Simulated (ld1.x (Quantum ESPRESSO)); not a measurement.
# Pseudopotential generation for neptunium (Np): PAW, PW91, scalar-relativistic.

ld1.x (Quantum ESPRESSO) 7.5 was run on this input:

```
&input
   title='Np', zed=93., rel=1, dft='PW91', iswitch=3,
   config='[Rn] 5f4 6d2 7s1 7p0',
   nld=4, rlderiv=2.90, eminld=-6.0, emaxld=5.0, deld=0.02
 /
 &inputp
   pseudotype=3, lpaw=.true., tm=.true., lloc=-1, rcloc=2.30,
   nlcc=.true., rcore=1.55,
   which_augfun='BESSEL', rmatch_augfun=1.15,
   file_pseudopw='Np.UPF', file_wfcaegen='ae.wfc', file_wfcncgen='nc.wfc', file_beta='beta', file_chi='chi', file_wfcusgen='us.wfc'
 /
8
6S  1  0   2.00   0.00  1.80  2.00  0.0
7S  2  0   1.00   0.00  1.80  2.00  0.0
6P  2  1   6.00   0.00  2.30  2.60  0.0
7P  3  1   0.00   0.00  2.30  2.60  0.0
6D  3  2   2.00   0.00  2.50  2.65  0.0
6D  3  2   0.00   3.00  2.50  2.65  0.0
5F  4  3   4.00   0.00  1.55  1.70  0.0
5F  4  3   0.00   0.25  1.55  1.70  0.0
 &test
   configts(1)='5f4 6s2 6p6 6d2 7s1 7p0'
 /
```

Command:

```bash
ld1.x < Np.in > Np.out
```

Resulting log (shortened: banner, matrices, multipoles, cross overlaps and the repeated all-electron block are left out):

```
[... start of the log left out ...]
     s(7S/7S) =  1.000000  <r> =   4.0748  <r2> =   18.8737  r(max) =   3.4639
     s(7P/7P) =  1.000000  <r> =   6.4720  <r2> =   48.3598  r(max) =   5.1034

     ------------------------ End of All-electron run ------------------------

     --------------------- Generating PAW atomic setup --------------------

      Generating local potential from pseudized AE potential:
      Matching radius rcloc =   2.3000

      Local pseudo, rcloc= 2.322 Estimated cut-off energy=     4.69 Ry

      Computing core charge for nlcc:

       r > 1.56 : true rho core
       r < 1.56 : rho core = a sin(br)/r    a=   2.63  b=   1.81

      Integrated core pseudo-charge :   2.66
      Wfc-us  6S rcutus= 1.999  Estimated cut-off energy=    13.42 Ry
      Wfc-us  7S rcutus= 1.999  Estimated cut-off energy=    25.35 Ry
      Wfc-us  6P rcutus= 2.631  Estimated cut-off energy=    12.27 Ry
      Wfc-us  7P rcutus= 2.631  Estimated cut-off energy=    22.09 Ry
      Wfc-us  6D rcutus= 2.631  Estimated cut-off energy=    16.16 Ry
      Wfc-us  6D rcutus= 2.631  Estimated cut-off energy=    29.44 Ry
      Wfc-us  5F rcutus= 1.720  Estimated cut-off energy=    53.43 Ry
      Wfc-us  5F rcutus= 1.720  Estimated cut-off energy=    56.81 Ry

     Required augmentation: BESSEL   radius:    1.150000
     Suggested rho cutoff for augmentation: 116.28 Ry

 %%%%%%%%%%%%%%%%%%%%%%%%%%%%%%%%%%%%%%%%%%%%%%%%%%%%%%%%%%%%%%%%%%%%%%%%%%%%%%
     Error in routine new_paw_hamiltonian (1):
     negative rho
 %%%%%%%%%%%%%%%%%%%%%%%%%%%%%%%%%%%%%%%%%%%%%%%%%%%%%%%%%%%%%%%%%%%%%%%%%%%%%%

     stopping ...
```

The run stopped because the spherical valence density built from the smooth waves and the augmentation charge turned negative at some radius.

The run took about 0.22 s on one core of a shared server CPU.
